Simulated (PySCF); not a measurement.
**Telling isomers of C$_{6}$H$_{9}$OP apart by NMR**

How the numbers were obtained: shielding tensors at PBE0/pcSseg-1 (GIAO), GFN2-xTB geometry, in PySCF (non-relativistic Hamiltonian, gas phase, a single conformation, fast rotation and ring inversion assumed for equivalent nuclei).

Shifts are taken against calculated references (same method and geometry level): ¹H and ¹³C vs TMS. Splittings of carbon signals by F and P are missing where no couplings were computed. Where no couplings were computed, multiplicities follow the n + 1 count of equivalent neighbours, and m marks all less simple cases (inequivalent or close neighbours, rings, F or P nearby). Shifts are as computed. Against solution values, carbons near 30 ppm lie about +3 ppm off and those near 130 ppm about +5 ppm. Of 1211 compounds with measured shifts, 218 miss one by over three times the rms of a fit or turn the order of signals round; such compounds aren't used in these exercises.

(1) Tabulate the signals of `C=C/C=P/CC(C)=O`, `C=CP(=O)(C=C)C=C`, `C#C[P@@H](=O)C1CCC1`, `CC1=C[PH](=O)C=C1C` and their relative energies.

(2) What is the quickest way to tell C#C[P@@H](=O)C1CCC1 from CC1=C[PH](=O)C=C1C?

(3) What is the quickest way to tell C=C/C=P/CC(C)=O from CC1=C[PH](=O)C=C1C?

(4) What is the quickest way to tell C=C/C=P/CC(C)=O from C=CP(=O)(C=C)C=C?

Results:

(1) 
```tsv
SMILES	carbon types	δC	δH	E rel. (kcal/mol)
C=C/C=P/CC(C)=O	1×C 2×CH 2×CH2 1×CH3	209.9, 205.5, 146.2, 130.4, 48.1, 35.0	9.85 (m, 1H), 7.19 (m, 1H), 5.74 (m, 1H), 5.71 (m, 1H), 3.15 (m, 2H), 2.18 (s, 3H)	17.9
C=CP(=O)(C=C)C=C	3×CH 3×CH2	140.7, 140.0	6.79 (m, 3H), 6.46 (m, 3H), 6.35 (m, 3H)	24.9
C#C[P@@H](=O)C1CCC1	1×C 2×CH 3×CH2	97.2, 83.7, 36.2, 21.9, 19.5, 19.3	7.33 (m, 1H), 2.63 (m, 1H), 2.57 (m, 1H), 2.34 (m, 1H), 2.32 (m, 1H), 2.24 (m, 1H), 2.05 (m, 1H), 2.01 (m, 1H), 1.67 (m, 1H)	46.0
CC1=C[PH](=O)C=C1C	2×C 2×CH 2×CH3	160.3, 132.4, 20.1	7.52 (m, 1H), 6.08 (m, 2H), 2.07 (s, 6H)	0.0
```

Energies are electronic energies at PBE0/pcSseg-1 on these geometries, without zero-point or thermal terms, each for the one conformer computed, which needn't be the lowest.

(2) Count the carbon signals: 6 against 3. The first has an alkyne carbon (C) at 83.7 ppm, the second a fully substituted alkene carbon (C) at 160.3 ppm. Their most deshielded carbons lie at 97.2 and 160.3 ppm.

(3) Count the carbon signals: 6 against 3. The first has a carbon double-bonded to a heavier main-group atom (CH) at 209.9 ppm, the second a fully substituted alkene carbon (C) at 160.3 ppm. In the proton spectra the most deshielded non-exchanging signals are 9.85 (m, 1H) and 7.52 (m, 1H).

(4) Count the carbon signals: 6 against 2. The first has a carbon double-bonded to a heavier main-group atom (CH) at 209.9 ppm, the second a terminal =CH2 carbon at 140.0 ppm. Their most deshielded carbons lie at 209.9 and 140.7 ppm. In the proton spectra the most deshielded non-exchanging signals are 9.85 (m, 1H) and 6.79 (m, 3H).

Timing: 4 timed runs behind this (PBE0/pcSseg-1 NMR shielding; inputs of 17 atoms) needed 22 to 79 s of wall time each, on one thread of Arm Neoverse V2 (where recorded). Some hosts were shared with other jobs, which can slow a run.
